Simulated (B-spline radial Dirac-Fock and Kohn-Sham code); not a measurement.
## Elastic and transport cross sections of uranium for positrons

Method: relativistic (Dirac) partial waves in the static field of the Dirac-Fock atom, without polarisation or absorption potentials. Computed with a radial finite-basis atomic code. Below a few hundred eV the neglected polarisation potential matters, most of all at small angles. σ_tr1 and σ_tr2 weight the cross section with 1 − P₁ and 1 − P₂ of cos θ; "backward" is the share scattered beyond 90°.

```
energy (eV)  σ (a₀²)  σ_tr1 (a₀²)  σ_tr2 (a₀²)  σ/σ_tr1  backward (%)
        164     30.5         4.49         7.81     6.78           4.1
        169        ?            ?            ?        ?             ?
        259     25.5         3.20         5.67     7.98           3.3
        428     20.8         2.15         3.90     9.67           2.6
        438     20.6         2.11         3.83     9.76           2.6
       1510     11.9        0.717         1.38     16.6           1.3
       1750     11.1        0.622         1.21     17.8           1.2
       1880     10.7        0.581         1.13     18.5           1.2
       2220     9.88        0.493        0.968     20.0           1.1
       2510     9.30        0.436        0.861     21.3          0.98
       2540     9.24        0.431        0.852     21.4          0.98
      22000     2.78       0.0368       0.0824     75.4          0.19
      27600     2.42       0.0273       0.0619     88.7          0.15
      50800     1.66       0.0117       0.0277      142         0.079
      59200     1.52      0.00939       0.0224      161         0.066
      79800     1.27      0.00607       0.0148      209         0.046
```

Q: Fill in the row for 169 eV.

A: σ = 30.1 a₀², σ_tr1 = 4.40 a₀², σ_tr2 = 7.65 a₀², σ/σ_tr1 = 6.85, backward 4.0 %. The ratio σ/σ_tr1 is roughly the number of elastic collisions that randomise the direction.
